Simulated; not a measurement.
The numbers below are computed, except where a source is named.
The caesium ion Cs11+, configuration [Kr] 4d8 (the NIST ground configuration). Code: a radial shooting solver on a logarithmic mesh with Libxc functionals. Model: scalar-relativistic Kohn-Sham, PBEsol, spin-unpolarised, spherical densities, finite nucleus; Fermi nuclear charge, rms radius 4.8041 fm.

Normalised radial functions P(r) = r R(r), r in bohr:

| r | 3d | 4d |
|---|---|---|
| 0.0022 | 0.0001 | 0.0000 |
| 0.002842 | 0.0002 | 0.0001 |
| 0.003642 | 0.0003 | 0.0002 |
| 0.004705 | 0.0007 | 0.0003 |
| 0.006029 | 0.0013 | 0.0006 |
| 0.007788 | 0.0027 | 0.0013 |
| 0.009981 | 0.0052 | 0.0025 |
| 0.01289 | 0.0105 | 0.0050 |
| 0.01665 | 0.0207 | 0.0098 |
| 0.02134 | 0.0396 | 0.0187 |
| 0.02757 | 0.0754 | 0.0355 |
| 0.03533 | 0.1372 | 0.0645 |
| 0.04563 | 0.2459 | 0.1152 |
| 0.05848 | 0.4144 | 0.1929 |
| 0.07554 | 0.6723 | 0.3095 |
| 0.0968 | 1.0056 | 0.4539 |
| 0.125 | 1.4012 | 0.6089 |
| 0.1602 | 1.7513 | 0.7076 |
| 0.207 | 1.9497 | 0.6680 |
| 0.2652 | 1.8743 | 0.4151 |
| 0.3426 | 1.5052 | -0.0746 |
| 0.4391 | 0.9870 | -0.6527 |
| 0.5672 | 0.4912 | -1.1257 |
| 0.7268 | 0.1828 | -1.2603 |
| 0.9388 | 0.0442 | -1.0350 |
| 1.203 | 0.0069 | -0.6332 |
| 1.554 | 0.0005 | -0.2677 |
| 1.991 | 0.0000 | -0.0763 |
| 2.572 | 0.0000 | -0.0119 |

3d: eigenvalue -899.64 eV, 0 radial nodes, <r> = 0.273 bohr, 90 % of the charge inside 0.428 bohr. 4d: eigenvalue -250.86 eV, 1 radial node at r = 0.331 bohr, <r> = 0.782 bohr, 90 % of the charge inside 1.16 bohr.

Run time: the run behind this took 0.06 s (wall time) on one thread (processor not recorded).
